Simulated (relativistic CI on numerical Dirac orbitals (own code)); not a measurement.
Calculated at this level of theory: Dirac-Coulomb-Breit CI, KLI orbitals optimised for each configuration, a model potential for QED, unscaled Slater integrals (own radial code, finite nucleus).

The strongest absorption lines from the ground level of an ion, among the configurations computed and to levels below about 1390 eV (vacuum wavelength in Å, gf): 15.368 (0.00018), 21.951 (0.00093), 40.248 (2.2), 126.13 (0.26).

Task: Which ion is it?
A. Es³⁷⁺
B. Bh⁴⁵⁺
C. Lr⁴¹⁺
D. Rg⁴⁹⁺

Result: B. Bh⁴⁵⁺ has 62 electrons and the ground level 4f14 5s2 1S_0; the strongest line goes to 4f14 5s 5p 1P°_1. The pattern of lines fixes the number of electrons, and along that sequence the line energies rise steadily with the charge (about as its square where n changes within one kind of shell, about linearly where n is kept but much faster in heavy ions where fine structure, which grows about as Z⁴, sets the gap, and irregularly where shells cross), which fixes Z. Configurations outside the model, such as inner-shell arrays, can give stronger lines. At this charge energies of transitions that change n are usually good to better than 1 %, and those within a shell (Δn = 0) to a few per cent.

LS names give the leading component of a level, which can be under half, so a name can repeat, a term be missing and a line seem to break the LS rules.

Timing: the calculation behind this took 3.2 s on one thread of Intel Xeon Platinum 8259CL (Skylake/Cascade Lake). The host was shared, so the time is rough.
